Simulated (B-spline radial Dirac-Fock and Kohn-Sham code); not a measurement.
Scattering functions of Pr¹⁴⁺

System: Pr¹⁴⁺, 1s2 2s2 2p6 3s2 3p6 3d10 4s2 4p6 4d9.

Method: Dirac-Fock densities. Computed with a radial finite-basis atomic code. f₀ is the Fourier transform of the spherical electron density, S the Waller-Hartree incoherent function, and s = sin θ/λ. The electron scattering factor follows from the Mott-Bethe formula f_e = 0.023934 Å⁻¹·(Z − f₀)/s².

| s (Å⁻¹) | f₀ | S | f_e (Å) |
| --- | --- | --- | --- |
| 0 | 45.000 | 0.000 | – |
| 0.1 | 44.284 | 0.614 | 35.220 |
| 0.12 | 43.976 | 0.874 | 24.971 |
| 0.15 | 43.418 | 1.338 | 16.575 |
| 0.18 | 42.754 | 1.882 | 12.001 |
| 0.22 | 41.718 | 2.707 | 8.546 |
| 0.26 | 40.536 | 3.621 | 6.537 |
| 0.32 | 38.550 | 5.095 | 4.780 |
| 0.39 | 36.025 | 6.875 | 3.615 |
| 0.48 | 32.679 | 9.132 | 2.734 |
| 0.59 | 28.786 | 11.735 | 2.077 |
| 0.72 | 24.847 | 14.577 | 1.577 |
| 0.88 | 21.186 | 17.763 | 1.169 |
| 1.07 | 18.247 | 21.065 | 0.852 |
| 1.31 | 15.730 | 24.409 | 0.603 |
| 1.6 | 13.249 | 27.431 | 0.428 |
| 1.95 | 10.526 | 30.194 | 0.305 |
| 2.38 | 7.913 | 32.837 | 0.216 |
| 2.91 | 6.026 | 35.323 | 0.150 |
| 3.55 | 4.930 | 37.546 | 0.103 |
| 4.33 | 4.094 | 39.493 | 0.070 |
| 5.29 | 3.173 | 41.110 | 0.048 |
| 6.46 | 2.282 | 42.309 | 0.033 |

f₀ starts at the number of electrons, 45, and has fallen to half at s ≈ 0.82 Å⁻¹. The sum of ⟨r²⟩ over the electrons is 9.851 bohr². For an ion f_e diverges as s goes to zero, because of the net charge.
